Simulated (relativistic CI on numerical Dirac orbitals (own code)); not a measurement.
Electric-dipole transitions in Lr47+

Computed by Dirac-Coulomb-Breit CI, separate exchange-only KLI orbitals for each configuration, a model potential for QED, unscaled Slater integrals (own radial code, finite nucleus).

Configuration list (outside the closed core [Ar] 3d10): 4s2 4p6 4d10 4f10, 4s2 4p6 4d9 4f11, 4s2 4p6 4d10 4f9 5s, 4s2 4p6 4d8 4f12, 4s2 4p5 4d10 4f11, 4s2 4p6 4d10 4f8 5s2, 4s2 4p6 4d10 4f9 5p, 4s2 4p6 4d10 4f8 5s 5p, 4s2 4p6 4d9 4f10 5s, 4s2 4p4 4d10 4f12, 4s 4p6 4d10 4f11, 4s2 4p5 4d9 4f12, 4p6 4d10 4f12, 4s 4p6 4d9 4f12, 4p6 4d10 4f11 5s, 4p6 4d10 4f11 5p, 4p6 4d10 4f10 5s2. Levels of other configurations are missing.

```tsv
λ vac (Å)	Lower	Upper	A (s⁻¹)	gf	Branching (%)
26.938	4s2 4p6 4d10 4f10 5I_8 [1]	4s2 4p6 4d9 4f11 5H°_7 [342]	6.18e+12	1.01e+01	92.5
27.122	4s2 4p6 4d10 4f10 5I_8 [1]	4s2 4p6 4d9 4f11 3I°_7 [318]	2.37e+11	3.92e-01	22.0
27.158	4s2 4p6 4d10 4f10 3G_5 [2]	4s2 4p6 4d9 4f11 3F°_4 [365]	1.75e+12	1.74e+00	42.2
27.189	4s2 4p6 4d10 4f10 3H_6 [4]	4s2 4p6 4d9 4f11 3G°_5 [392]	4.84e+12	5.90e+00	86.6
27.417	4s2 4p6 4d10 4f10 3F_4 [6]	4s2 4p6 4d9 4f11 3F°_3 [387]	5.14e+11	4.06e-01	35.0
27.434	4s2 4p6 4d10 4f10 3D_2 [3]	4s2 4p6 4d9 4f11 1D°_2 [340]	1.55e+12	8.74e-01	39.6
27.440	4s2 4p6 4d10 4f10 3F_4 [5]	4s2 4p6 4d9 4f11 3D°_3 [377]	3.14e+12	2.48e+00	72.2
27.497	4s2 4p6 4d10 4f10 3F_4 [6]	4s2 4p6 4d9 4f11 3D°_3 [377]	1.02e+12	8.09e-01	23.5
27.558	4s2 4p6 4d10 4f10 3F_4 [5]	4s2 4p6 4d9 4f11 3F°_4 [365]	5.63e+11	5.76e-01	13.6
27.571	4s2 4p6 4d10 4f10 3G_5 [2]	4s2 4p6 4d9 4f11 3G°_5 [315]	9.01e+11	1.13e+00	64.4
27.593	4s2 4p6 4d10 4f10 3G_5 [2]	4s2 4p6 4d9 4f11 3F°_4 [312]	2.24e+12	2.30e+00	69.8
27.597	4s2 4p6 4d10 4f10 3G_5 [2]	4s2 4p6 4d10 4f9 5s 3G°_4 [311]	7.01e+11	7.20e-01	68.8
27.606	4s2 4p6 4d10 4f10 3G_5 [2]	4s2 4p6 4d9 4f11 3H°_6 [309]	1.86e+11	2.77e-01	5.6
27.615	4s2 4p6 4d10 4f10 3F_4 [6]	4s2 4p6 4d9 4f11 3F°_4 [365]	1.60e+12	1.64e+00	38.6
27.654	4s2 4p6 4d10 4f10 3H_6 [4]	4s2 4p6 4d9 4f11 5H°_7 [342]	2.28e+11	3.93e-01	3.4
27.700	4s2 4p6 4d10 4f10 3G_5 [2]	4s2 4p6 4d9 4f11 3G°_5 [299]	1.04e+12	1.32e+00	62.1
27.761	4s2 4p6 4d10 4f10 3G_5 [2]	4s2 4p6 4d9 4f11 3G°_5 [286]	3.61e+11	4.58e-01	39.5
27.790	4s2 4p6 4d10 4f10 3D_2 [3]	4s2 4p6 4d9 4f11 3P°_1 [292]	2.29e+12	7.96e-01	84.9
27.859	4s2 4p6 4d10 4f10 3D_2 [3]	4s2 4p6 4d9 4f11 3D°_1 [280]	1.82e+12	6.34e-01	82.6
27.907	4s2 4p6 4d10 4f10 3H_6 [4]	4s2 4p6 4d9 4f11 3H°_6 [309]	3.11e+12	4.72e+00	93.4
27.960	4s2 4p6 4d10 4f10 3G_5 [2]	4s2 4p6 4d9 4f11 3H°_5 [268]	2.82e+11	3.64e-01	30.4
28.020	4s2 4p6 4d10 4f10 3D_2 [3]	4s2 4p6 4d9 4f11 3D°_2 [271]	1.58e+12	9.30e-01	76.5
28.066	4s2 4p6 4d10 4f10 3F_4 [6]	4s2 4p6 4d9 4f11 3F°_4 [312]	8.78e+11	9.33e-01	27.4
28.116	4s2 4p6 4d10 4f10 3F_4 [5]	4s2 4p6 4d9 4f11 3G°_5 [299]	4.64e+11	6.04e-01	27.6
28.120	4s2 4p6 4d10 4f10 5I_8 [1]	4s2 4p6 4d9 4f11 5I°_8 [205]	3.43e+12	6.92e+00	99.3
28.189	4s2 4p6 4d10 4f10 1D_2 [7]	4s2 4p6 4d9 4f11 1D°_2 [340]	2.19e+12	1.31e+00	56.1
28.371	4s2 4p6 4d10 4f10 5F_5 [10]	4s2 4p6 4d9 4f11 3H°_5 [383]	1.16e+12	1.54e+00	55.4
28.384	4s2 4p6 4d10 4f10 1D_2 [7]	4s2 4p6 4d9 4f11 3D°_3 [316]	1.02e+12	8.65e-01	75.5
28.445	4s2 4p6 4d10 4f10 3F_4 [5]	4s2 4p6 4d9 4f11 3F°_4 [259]	1.56e+12	1.71e+00	81.6
28.454	4s2 4p6 4d10 4f10 5I_7 [8]	4s2 4p6 4d9 4f11 5I°_7 [326]	8.49e+11	1.55e+00	64.7
28.529	4s2 4p6 4d10 4f10 5I_7 [8]	4s2 4p6 4d9 4f11 3I°_7 [318]	4.55e+11	8.33e-01	42.2
28.542	4s2 4p6 4d10 4f10 3D_2 [3]	4s2 4p6 4d9 4f11 3F°_3 [215]	1.91e+12	1.63e+00	89.1
28.633	4s2 4p6 4d10 4f10 5G_6 [12]	4s2 4p6 4d9 4f11 3I°_6 [362]	3.75e+11	6.00e-01	33.2
28.793	4s2 4p6 4d10 4f10 5G_6 [12]	4s2 4p6 4d9 4f11 5G°_6 [344]	8.39e+11	1.36e+00	61.4
28.803	4s2 4p6 4d10 4f10 3G_5 [2]	4s2 4p6 4d9 4f11 3G°_5 [188]	3.16e+11	4.33e-01	27.4
28.805	4s2 4p6 4d10 4f10 5I_8 [9]	4s2 4p6 4d9 4f11 3K°_8 [317]	9.78e+11	2.07e+00	70.3
28.927	4s2 4p6 4d10 4f10 3L_9 [17]	4s2 4p6 4d9 4f11 3L°_9 [336]	7.57e+11	1.80e+00	68.2
29.190	4s2 4p6 4d10 4f10 5I_7 [8]	4s2 4p6 4d9 4f11 5K°_8 [245]	2.82e+11	6.12e-01	57.6
29.205	4s2 4p6 4d10 4f10 3G_5 [2]	4s2 4p6 4d9 4f11 3H°_6 [173]	8.30e+11	1.38e+00	90.3
29.318	4s2 4p6 4d10 4f10 3F_4 [6]	4s2 4p6 4d9 4f11 3G°_5 [188]	6.36e+11	9.02e-01	55.2
29.347	4s2 4p6 4d10 4f10 5I_8 [1]	4s2 4p6 4d9 4f11 5K°_9 [141]	4.39e+11	1.08e+00	91.8
29.374	4s2 4p6 4d10 4f10 3H_6 [4]	4s2 4p6 4d9 4f11 3I°_7 [176]	5.86e+11	1.14e+00	92.6
29.453	4s2 4p6 4d10 4f10 3G_4 [11]	4s2 4p6 4d9 4f11 3H°_5 [268]	4.97e+11	7.11e-01	53.4
29.455	4s2 4p6 4d10 4f10 3F_4 [5]	4s2 4p6 4d9 4f11 3G°_5 [178]	4.67e+11	6.68e-01	76.3
29.612	4s2 4p6 4d10 4f10 3G_5 [2]	4s2 4p6 4d9 4f11 3H°_6 [152]	2.90e+11	4.96e-01	85.1
```

Terms are leading LS components. Brackets give the number of a level in order of energy, since labels repeat. The list gives strong lines, with weight on those to low levels, without lines whose two gauges differ by over a factor of 2.5, among the lowest 400 of 9932 levels, so that lines to higher ones, which can be the strongest, are missing. Levels whose partners in the same complex of configurations lie outside the list can be far off, and so can their lines. Rates are taken at the computed energies, electric ones in the length gauge.

At this charge energies of transitions that change n are usually good to better than 1 %, and those within a shell (Δn = 0) to a few per cent.

LS names give the leading component of a level, which can be under half, so a name can repeat, a term be missing and a line seem to break the LS rules.

Time and hardware: the run behind this needed 12 s of wall time on one thread (processor not recorded).
